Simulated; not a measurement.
`CB(O)Br` + `CC[SiH2]C` → `CCB(C)O` + `C[SiH2]Br`  (redistribution)

Isolated molecules relaxed with PBE0-D4/def2-TZVP; ΔE leaves out vibrations. CCSD(T)/CBS is the MP2 limit (def2-TZVPP, def2-QZVPP) plus CCSD(T) − MP2 in def2-TZVPP, frozen cores. Functionals use def2-TZVPP. B3LYP here is the variant with VWN-RPA as its local correlation; programs differ in this. HSE06 is defined as in plane-wave codes. For Br outer-core shells are correlated without core-valence functions, which leaves a few kJ/mol of doubt a bond. Scalar relativity is left out up to krypton. One conformer a species, not always the lowest.

```json
{"level": "r2SCAN-D4", "ΔE (kJ/mol)": "-15.5"}
{"level": "PBE0-D4", "ΔE (kJ/mol)": "-16.1"}
{"level": "B3LYP-D4", "ΔE (kJ/mol)": "-15.4"}
{"level": "HSE06-D4", "ΔE (kJ/mol)": "-16.1"}
{"level": "B2PLYP", "ΔE (kJ/mol)": "-16.3"}
{"level": "r2SCANh", "ΔE (kJ/mol)": "-16.8"}
{"level": "MP2/def2-SVP", "ΔE (kJ/mol)": "-8.0"}
{"level": "CCSD/def2-TZVPP", "ΔE (kJ/mol)": "-15.9"}
```

(1) What does CCSD(T)/CBS give? (Estimate.)

Largest T1 diagnostic among the species: 0.011.

## Answers

(1) Computed: -17.6 kJ/mol. The listed levels differ from it by 2.1, 1.5, 2.2, 1.5, 1.3, 0.8, 9.6, 1.7 kJ/mol.

In def2-TZVPP, CCSD(T) changes the Hartree–Fock value by +8.8 kJ/mol (the triples alone add +2.0 kJ/mol) and MP2 changes it by +9.9 kJ/mol. Leaving LDA and LC-ωPBE aside and taking each functional with its dispersion term where it has one, the values, not all of them listed here, spread over 8.6 kJ/mol, from BHLYP-D4 to revPBE-D4.

CCSD(T)/CBS has its own doubt, a few kJ/mol and more with outer-core shells, so smaller differences from it don't rank the levels.

Wall-clock times of runs on species here (8 to 14 atoms): revPBE-D4/def2-TZVPP single point (4 runs), 0.85 to 2.1 s each; BHLYP-D4/def2-TZVPP single point (4 runs), 1.2 to 3.1 s each; CCSD(T)/def2-SVP single point (4 runs), 1.4 to 8 s each; PBE0-D4/def2-TZVP vibrational analysis (4 runs), 42 s to 3.1 min each. They ran on 2 to 4 threads of Arm Neoverse V2 or Intel Xeon Platinum 8488C (where recorded). Some hosts were shared, so the times are rough. The program was a development build.
